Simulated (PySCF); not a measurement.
Electron correlation in Br³⁺ (bromine, charge +3)

[Ar] 3d10 4s2 4p2, high-spin 3P determinant. All numbers are calculated (PySCF 2.14, no relativity, point nucleus, in dyall-ae2z (15s11p7d2f, 97 functions)). Frozen: [Ar] 3d10; 4 electrons correlated; the 39 highest virtual orbitals of each spin left out.

| level | correlation energy (mhartree) |
| --- | --- |
| CCSD | -71.71 |
| (T) | -0.94 |
| CCSD(T) | -72.65 |

Diagnostics: T1 = 0.0058, D1 = 0.0157, largest double amplitude 0.096.

Question: Is a single reference adequate?

Answer: Mostly. T1 lies below 0.03, but a double amplitude of this size points to a near-degeneracy that CCSD handles and MP2 describes poorly.
